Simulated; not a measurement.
Starting geometry of a relaxation: Ga2(mu-H)2Cl4 (from a force-field geometry drawn with each H on one Ga only: bonds 4 Cl–Ga, 1 Ga–Ga, 2 Ga–H), all coordinates scaled by 1.25.

```xyz
8

Ga     1.7203    -0.5212    -0.0084
Ga    -1.7312     0.5320     0.0091
H     -0.2151     1.8130    -0.0070
Cl     2.7941     0.0749     2.2697
Cl     2.8163     0.0593    -2.2809
H      0.2429    -1.8357    -0.0183
Cl    -2.8021    -0.0519     2.2899
Cl    -2.8251    -0.0704    -2.2541
```
Charge 0, spin multiplicity 1.

Where does a relaxation with PBE0/def2-TZVP, restricted take it?

After 12 energy evaluations the energy has fallen by 137.0 kcal/mol and both H atoms have moved into symmetric bridging positions. Against the start: Newly counted as bonds: Ga1–Ga2 (3.61 → 2.55 Å), Ga1–H3 (3.03 → 1.76 Å), Ga1–H6 (1.98 → 1.76 Å), Ga2–H3 (1.98 → 1.76 Å), Ga2–H6 (3.08 → 1.76 Å). The end point (D2h): minimum.

Final geometry:
```xyz
8

Ga     1.2768    -0.0124    -0.0037
Ga    -1.2768     0.0125     0.0040
H      0.0118     1.2081    -0.0019
Cl     2.2742    -0.0179     1.8663
Cl     2.2604    -0.0262    -1.8810
H     -0.0117    -1.2079     0.0034
Cl    -2.2628     0.0260     1.8800
Cl    -2.2718     0.0178    -1.8673
```

Bonds are judged by distance (1.2 times the sum of covalent radii, 1.32 for bridging hydrogen, 1.5 where pieces are held stiffly; atoms across a flat four-ring of two O, N, S or halogen bridges, and doubly bridged s-block atoms, are not joined).
